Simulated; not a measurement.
```yaml
crystal:
  periodic: [false, false, false]
  atoms:
    - {symbol: Li, position_ang: [0.944997, 0.309857, 0.512280]}
    - {symbol: C, position_ang: [0.291122, 1.248463, -1.095367]}
    - {symbol: Li, position_ang: [-0.976582, -0.249871, -0.376100]}
    - {symbol: C, position_ang: [-0.385590, -1.290993, 1.156038]}
    - {symbol: H, position_ang: [-0.632112, 1.643475, -1.504943]}
    - {symbol: H, position_ang: [0.804156, 0.956492, -2.160854]}
    - {symbol: H, position_ang: [0.857983, 2.126998, -0.712764]}
    - {symbol: H, position_ang: [-0.556968, -1.082766, 2.144848]}
    - {symbol: H, position_ang: [-1.082406, -2.080666, 0.817969]}
    - {symbol: H, position_ang: [0.594921, -1.915330, 1.553362]}
basis:
  gaussian: {orbitals: STO-3G}
total_charge: 1
magnetization: {spin_polarized: true, initial_magnetization: 1}
hamiltonian: {xc: {name: PBE0-DH}}
scf: {omitted_lower_state_checks: [starts]}
output: {forces: true}
```

```sh
$ dft run in.yaml --threads 4 --pin off --events-out ev --progress --plain --max-ram 3916MiB
```

It prints (some lines left out):

```
Functional definition: PBE0-DH
338 factors; integrals over basis functions are off by at most 4.3e-4 eV
mean field evaluation 1: about -2533.8668 eV, gradient 1.4e1 eV
mean field evaluation 2: about -2534.1801 eV, gradient 1.4e1 eV
mean field evaluation 4: about -2535.5524 eV, gradient 1.5e0 eV
mean field evaluation 8: about -2535.5813 eV, gradient 6.0e-2 eV
mean field evaluation 16: about -2535.5815 eV, gradient 4.7e-4 eV
mean field -2535.58154539 eV, -93.1809031140 hartree, gradient 5.3e-6 eV, S^2 0.779390; 0 other end points of the search recorded, 0 dependent functions left out
2 core orbitals not correlated: weight in the atoms' cores, before any rotation towards them, 1.000 or more for the frozen orbitals, at most 0.000 for the correlated occupied ones
reference -2535.58157584 eV, -93.1809042332 hartree; 10, 9 occupied and 14, 15 virtual orbitals, 338 factors
second order -5.05725408 eV of doubles, -0.00000000 eV of singles
Total energy: -2536.21373260 eV, -93.2041355656 hartree
Atom 0 at     0.944997     0.309857     0.512280 Å, force     1.444000    -0.354104     1.159626 eV/Å
Atom 1 at     0.291122     1.248463    -1.095367 Å, force     2.057471     0.025512    -4.771097 eV/Å
Atom 2 at    -0.976582    -0.249871    -0.376100 Å, force    -1.659831    -0.060086    -1.172637 eV/Å
Atom 3 at    -0.385590    -1.290993     1.156038 Å, force     4.914833    -3.590835     0.260183 eV/Å
Atom 4 at    -0.632112     1.643475    -1.504943 Å, force    -1.353514     0.418877     0.516060 eV/Å
Atom 5 at     0.804156     0.956492    -2.160854 Å, force    -0.871539     0.076238     3.596604 eV/Å
Atom 6 at     0.857983     2.126998    -0.712764 Å, force    -0.148691    -0.289202     0.375503 eV/Å
Atom 7 at    -0.556968    -1.082766     2.144848 Å, force    -2.446072     2.191440     3.191629 eV/Å
Atom 8 at    -1.082406    -2.080666     0.817969 Å, force    -0.065039     0.181892    -0.373525 eV/Å
Atom 9 at     0.594921    -1.915330     1.553362 Å, force    -1.871618     1.400267    -2.782347 eV/Å
Dipole moment:     0.043492     0.101848    -0.014808 e Å
Checks for a lower state left out: starts
```

It took 1.7 s on 4 threads of Arm Neoverse V1 on a shared host.

Correlated methods freeze 2 core orbitals; core or outer-core shells of Li are correlated, in sets that lack core-valence functions.

The dipole of an ion depends on the origin.
